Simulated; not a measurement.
Consider the redistribution: `BN=C` + `C[SiH]([SiH3])BN` → `C=NB[SiH3]` + `C[SiH2]BN`.

Gas-phase electronic energies from the program, PBE0-D4/def2-TZVP geometries. CCSD(T)/CBS is the MP2 limit (def2-TZVPP, def2-QZVPP) plus CCSD(T) − MP2 in def2-TZVPP, frozen cores. Functionals use def2-TZVPP. B3LYP here is the variant with VWN-RPA as its local correlation; programs differ in this. One conformer a species, not always the lowest.

`BN=C`:

Cartesian coordinates in Å:
```
B -0.633 -0.304 -1.097
N 0.023 0.011 0.041
C 0.627 0.301 1.085
H -0.055 -0.926 -1.940
H -1.770 0.050 -1.220
H 0.612 -0.362 1.955
H 1.196 1.231 1.176
```

`C[SiH]([SiH3])BN`:

Cartesian coordinates in Å:
```
C -1.628 -1.313 -0.513
Si -0.287 0.012 -0.470
Si 1.808 -0.989 -0.799
B -0.229 1.020 1.273
N -0.056 2.395 1.310
H -1.604 -1.871 -1.451
H -1.490 -2.020 0.308
H -2.619 -0.865 -0.409
H -0.484 0.951 -1.622
H 1.851 -1.780 -2.062
H 2.133 -1.916 0.322
H 2.886 0.038 -0.865
H -0.310 0.447 2.326
H 0.010 2.921 2.167
H 0.020 2.968 0.485
```

`C=NB[SiH3]`:

Cartesian coordinates in Å:
```
C 2.081 -0.214 0.725
N 0.998 0.325 0.436
B -0.186 0.872 0.111
Si -1.630 -0.303 -0.665
H 2.893 -0.280 -0.003
H 2.257 -0.636 1.717
H -0.344 2.046 0.296
H -2.032 0.186 -2.015
H -2.847 -0.274 0.196
H -1.190 -1.720 -0.798
```

`C[SiH2]BN`:

```xyz
12

C     1.255    1.543    0.358
Si   -0.228    0.718   -0.454
B    -0.761   -0.995    0.469
N    -0.856   -2.186   -0.235
H     2.130    0.891    0.324
H     1.509    2.479   -0.143
H     1.042    1.765    1.407
H     0.086    0.461   -1.897
H    -1.374    1.678   -0.442
H    -1.006   -1.034    1.644
H    -1.124   -3.060    0.189
H    -0.672   -2.261   -1.222
```

| level | ΔE (kJ/mol) | difference from CCSD(T)/CBS |
| --- | --- | --- |
| r2SCAN-D4 | 12.2 | 0.4 |
| B3LYP-D4 | 12.4 | 0.6 |
| ωB97M-V | 11.9 | 0.1 |
| B2PLYP | 9.3 | -2.5 |
| PBE0 | 12.6 | 0.8 |
| CCSD(T)/def2-TZVPP | 11.1 | -0.7 |
| HF/def2-QZVPP | 9.5 | -2.3 |
| MP2/def2-QZVPP | 11.9 | 0.1 |
| MP2/CBS(def2) | 12.3 | 0.5 |
| CCSD/CBS(def2) | 11.6 | -0.2 |
| CCSD(T)/CBS | 11.8 | 0 |

Largest T1 diagnostic among the species: 0.017.

The D4 term adds +4.2 kJ/mol with B3LYP and +2.6 kJ/mol with PBE0; it sums over pairs of atoms, weighted by their polarisabilities, and B3LYP, whose exchange is more repulsive, gets the larger term.

CCSD(T)/CBS has its own doubt, a few kJ/mol and more with outer-core shells, so smaller differences from it don't rank the levels.

Wall times of runs on species here (7 to 15 atoms): PBE0-D4/def2-TZVPP single point (4 runs), 1.2 to 4.7 s each on 2 to 4 threads; r2SCAN-D4/def2-TZVPP single point (4 runs), 2.4 to 7.5 s each on 2 to 4 threads; B97M-V/def2-TZVPP single point (3 runs), 4.6 to 15 s each on 2 threads; PBE0-D4/def2-TZVP relaxation (4 runs), 8 to 80 s each on 2 to 4 threads; MP2/def2-QZVPP single point (4 runs), 7.5 to 35 s each on 2 to 4 threads; CCSD(T)/def2-TZVPP single point (4 runs), 12 s to 16 min each on 2 to 4 threads. They ran on various Arm Neoverse and Intel Xeon processors. The hosts were shared, and the program was a development build.
